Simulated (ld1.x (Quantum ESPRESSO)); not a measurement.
# Building the PAW potential for silver (PBE, scalar-relativistic).

Ag, PAW, made with ld1.x (Quantum ESPRESSO) 7.5 (PBE, scalar-relativistic). Core [Ar] 3d10 4s2, reference 4p6 4d10 5s0 5p0 (charge +1). Waves: 5s (bound, empty): rcut 1.75, rcutus 2.25 bohr; 5s channel at 1.8 Ry: rcut 1.75, rcutus 2.25 bohr; 4p (bound): rc 1.35 bohr; 5p (bound, empty): rc 1.35 bohr; 4d (bound): rcut 1.05, rcutus 1.35 bohr; 4d channel at 0.2 Ry: rcut 1.05, rcutus 1.35 bohr. Local part: all-electron potential smoothed inside 1.30 bohr (lloc = -2). Core correction: Bessel-smoothed model core, default radius (core density twice the valence density). Augmentation charge: PSQ, inside the norm-conserving radii.

(1) Is a potential produced?

Results:

(1) No. ld1.x (Quantum ESPRESSO) 7.5 stopped with "invmat: error in DGETRF": a PAW channel has rcut = rcutus, so it is not pseudised and its block of the matrix B = ⟨φ|χ⟩ is zero.

Run time: the run behind this lasted 0.68 s of wall time on one thread (processor not recorded).
